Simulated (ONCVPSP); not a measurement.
## LDA (Perdew-Wang 92) ONCV dataset for hydrogen, scalar-relativistic all-electron reference.

The input file (ONCVPSP 4.0.1):

```
# ATOM AND REFERENCE CONFIGURATION
# atsym  z   nc   nv     iexc    psfile
  H 1.00    0    1  -001012      upf
#
#   n    l    f
    1    0    1.00
#
# PSEUDOPOTENTIAL AND OPTIMIZATION
# lmax
    1
#
#   l,   rc,      ep,       ncon, nbas, qcut
    0    1.05    0.00    4    7    5.10
    1    1.00    0.38    4    9    8.10
#
# LOCAL POTENTIAL
# lloc, lpopt,  rc(5),   dvloc0
    4    5    0.65    0.00
#
# VANDERBILT-KLEINMAN-BYLANDER PROJECTORs
# l, nproj, debl
    0    2    1.50
    1    2    1.90
#
# MODEL CORE CHARGE
# icmod, fcfact, rcfact
    0    0.00    0.00
#
# LOG DERIVATIVE ANALYSIS
# epsh1, epsh2, depsh
   -2.00    5.00    0.02
#
# OUTPUT GRID
# rlmax, drl
    6.00    0.01
#
# TEST CONFIGURATIONS
# ncnf
    1
# nvcnf
#   n    l    f
    1
    1    0    0.50
#
```

Command:

```bash
oncvpsp.x < H.dat > H.out
```

Resulting log (shortened: citation, most of the input echo, consistency checks and plot data are left out):

```
ONCVPSP  (Optimized Norm-Conservinng Vanderbilt PSeudopotential)
scalar-relativistic version 4.0.1

#   n    l    f        energy (Ha)
    1    0    1.00    -2.3345876E-01

Reference configufation results
  iterations    20
  all-electron total energy (Ha)   -4.45672080D-01

Begin loop to  construct optimized pseudo wave functions
and semi-local pseudopoentials for all angular momenta

   Wellstate for l =  0  n =  2
     eigenvalue =   1.2665
     asymptotic potential =   1.7665
     half-point radius =  2.4189

Calculating optimized projector #   1

 for l=   0

    Fraction of norm inside rc  0.305879
    Optimizing pswf for qcut=   5.10 a_B^-1,  ecut=  12.99 Ha
    Residual kinetic energy error=  1.97D-03 Ha

    Energy error per electron        Cutoff
         Ha          eV             Ha
         0.01000     0.27211        7.57
         0.00100     0.02721       16.02
         0.00010     0.00272       87.71
         0.00001     0.00027      110.79

Calculating optimized projector #   2

 for l=   0

    Fraction of norm inside rc  0.201750
    Optimizing pswf for qcut=   5.10 a_B^-1,  ecut=  12.99 Ha
    Residual kinetic energy error=  4.35D-03 Ha

    Energy error per electron        Cutoff
         Ha          eV             Ha
         0.01000     0.27211        9.94
         0.00100     0.02721       17.81
         0.00010     0.00272       45.11
         0.00001     0.00027      138.99

   Wellstate for l =  1  n =  2
     eigenvalue =   0.3800
     asymptotic potential =   0.8800
     half-point radius =  3.6484

   Wellstate for l =  1  n =  3
     eigenvalue =   2.2800
     asymptotic potential =   2.7800
     half-point radius =  2.6441

Calculating optimized projector #   1

 for l=   1

    Fraction of norm inside rc  0.025125
    Optimizing pswf for qcut=   8.10 a_B^-1,  ecut=  32.83 Ha
    Residual kinetic energy error=  4.77D-07 Ha

    Energy error per electron        Cutoff
         Ha          eV             Ha
         0.01000     0.27211        1.89
         0.00100     0.02721        4.58
         0.00010     0.00272       11.21
         0.00001     0.00027       20.40

Calculating optimized projector #   2

 for l=   1

    Fraction of norm inside rc  0.102335
    Optimizing pswf for qcut=   8.10 a_B^-1,  ecut=  32.83 Ha
    Residual kinetic energy error=  4.80D-06 Ha

    Energy error per electron        Cutoff
         Ha          eV             Ha
         0.01000     0.27211        5.88
         0.00100     0.02721       11.13
         0.00010     0.00272       21.27
         0.00001     0.00027       29.98

Construct Vanderbilt / Kleinmman-Bylander projectors

B matrix Hermiticity error, ll=   0
   1   2    3.1830E-05

  Orthonormal projector coefficients -7.6321E+00 -8.6142E-01

B matrix Hermiticity error, ll=   1
   1   2    1.0308E-05

  Orthonormal projector coefficients -1.6497E+00 -2.1010E-01

Pseudoatom total energy   -0.445343

Diagnostic tests using Vanderbilt-Kleinman-Bylander pseudopotentials
  1 or more projectors used as specified by nproj input data

   l    rcore       rmatch      e in        delta e   norm test  slope test

   0   1.0519859   1.0839265  -0.2334588  -0.0000021   1.0000086   1.0000811
   0   1.0519859   1.0839265   1.2665412   0.0000002   1.0000583   1.0000583

   1   1.0028271   1.0332751   0.3800000  -0.0000101   1.0000406   1.0000406
   1   1.0028271   1.0332751   2.2800000   0.0000035   1.0000707   1.0000707

 Testing for bound ghosts
   n   l    E NL Schr. Eq   E Basis Diag.   E Cutoff

   1   0       -0.233461       -0.154795    168.61

 Testing for highly-localized positive-energy ghosts
       l    <radius>/rc     E Basis Diag.   E Cutoff

Test configuration 0

   n   l     f        eae           eps        diff
   1   0  1.0000   -0.23345876   -0.23346085   -2.09D-06

    Total energies and differences
      AE_ref= -4.45672080D-01  AE_tst= -4.45672080D-01  dif=  0.00D+00
      PS_ref= -4.45343366D-01  PS_tst= -4.45343366D-01  dif=  6.66D-16
      PSP excitation error= -6.66D-16

Test configuration 1

   n   l     f        eae           eps        diff
   1   0  0.5000   -0.45310618   -0.45281241    2.94D-04

    Total energies and differences
      AE_ref= -4.45672080D-01  AE_tst= -2.75090234D-01  dif=  1.71D-01
      PS_ref= -4.45343366D-01  PS_tst= -2.74817792D-01  dif=  1.71D-01
      PSP excitation error=  5.63D-05
```

The run took about 1.7 s on one core of a shared server CPU.
